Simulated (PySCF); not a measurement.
The numbers below are computed, except where a source is named.
# CH10GeNOSi2

The system: CH10GeNOSi2, a small molecule (built as: Ge site whose three back bonds go to NHSiH3, CH2SiH3, OH); neutral, doublet. The structure, one conformer, was relaxed in the gas phase by PBE0-D3(BJ)/def2-SVP. No frequency run checks that it is a minimum.

SMILES: [OH][Ge]([CH2][SiH3])[NH][SiH3]

| atom | x (Å) | y (Å) | z (Å) |
| --- | --- | --- | --- |
| Ge1 | 0.133 | -1.451 | 0.476 |
| N2 | -1.228 | -0.210 | 0.652 |
| Si3 | -2.321 | 0.240 | -0.635 |
| C4 | 1.889 | -0.567 | 0.617 |
| Si5 | 1.733 | 1.306 | 0.464 |
| O6 | 0.021 | -1.858 | -1.269 |
| H7 | -1.460 | 0.101 | 1.591 |
| H8 | -1.620 | 0.941 | -1.750 |
| H9 | -3.033 | -0.942 | -1.223 |
| H10 | -3.348 | 1.150 | -0.045 |
| H11 | 2.382 | -0.839 | 1.563 |
| H12 | 2.488 | -0.982 | -0.210 |
| H13 | 3.095 | 1.928 | 0.426 |
| H14 | 1.008 | 1.681 | -0.784 |
| H15 | 1.010 | 1.865 | 1.647 |
| H16 | -0.761 | -2.374 | -1.497 |

EPR values by unrestricted B3LYP, IGLO-III on C N O Si, def2-TZVP-core on Ge, pcH-1 on H (-core: s and p functions uncontracted, three tight s functions added).

(1) Predict g and the largest hyperfine couplings. Where does the spin sit?

(2) How do the isotropic couplings move with BHandHLYP?

Answers

(1) g = 1.9959, 2.0024, 2.0066. The spin sits on Ge1 (66 %, bonded to 1 C + 1 N + 1 O) by Mulliken populations.
| atom | isotope | isotropic (MHz) | dipolar, principal values (MHz) |
| --- | --- | --- | --- |
| Ge1 | 73Ge | -274.6 | -48.1, 23.5, 24.6 |
| C4 | 13C | 89.6 | -14.8, -13.9, 28.6 |
| N2 | 14N | 23.5 | -6.9, -6.8, 13.7 |
| O6 | 17O | -5.6 | -31.1, 15.1, 16.0 |
| H13 | 1H | 18.1 | -1.4, -0.3, 1.8 |
| H7 | 1H | -9.3 | -8.9, -3.2, 12.1 |

(2) Ge1 -274.6 to -295.7 MHz, C4 89.6 to 92.0 MHz, N2 23.5 to 25.1 MHz, O6 -5.6 to -9.2 MHz.

Hyperfine couplings lack scalar relativity, which matters from Cu on.

Of two timed runs behind this (inputs of 16 atoms), the shorter took 4.8 min of wall time and the longer 5.3 min, on one thread of Arm Neoverse V1. The hosts were shared, so the times are rough.
